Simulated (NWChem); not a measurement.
Species: BH$_{2}$SF$_{3}$; SMILES of its parts FB(F)F.S

```xyz
7

B     -0.0016     0.9711    -0.0211
F      1.1316     1.0879    -0.6831
F      0.0134     1.0074     1.2992
F     -1.1492     1.0932    -0.6572
S     -0.0174    -1.7936    -0.0939
H      0.9216    -1.9283     0.8666
H     -1.0266    -1.9104     0.7951
```
Atoms are numbered in this order, from 1.

Level: PBE0/def2-SVP (NWChem), optimised geometry, unscaled harmonic frequencies. 

| frequency (cm⁻¹) | IR intensity (km/mol) |
|---|---|
| 25 | 19.1 |
| 84 | 15.4 |
| 107 | 0.8 |
| 118 | 1.0 |
| 308 | 38.6 |
| 337 | 1.3 |
| 480 | 8.3 |
| 484 | 7.6 |
| 597 | 319.2 |
| 871 | 18.4 |
| 1186 | 0.3 |
| 1461 | 364.3 |
| 1475 | 363.4 |
| 2723 | 1.8 |
| 2747 | 0.7 |

- zero-point energy: 18.6 kcal/mol
- thermal correction to the enthalpy at 298.15 K (with zero-point energy): 23.8 kcal/mol
- heat capacity Cv: 21.6 cal/(mol K)
- entropy at 298.15 K and 1 atm (symmetry number 1): 87.9 cal/(mol K)
- dipole moment: 2.18 D

Rigid rotor and harmonic oscillator; modes under 100 cm⁻¹ make the entropy uncertain.
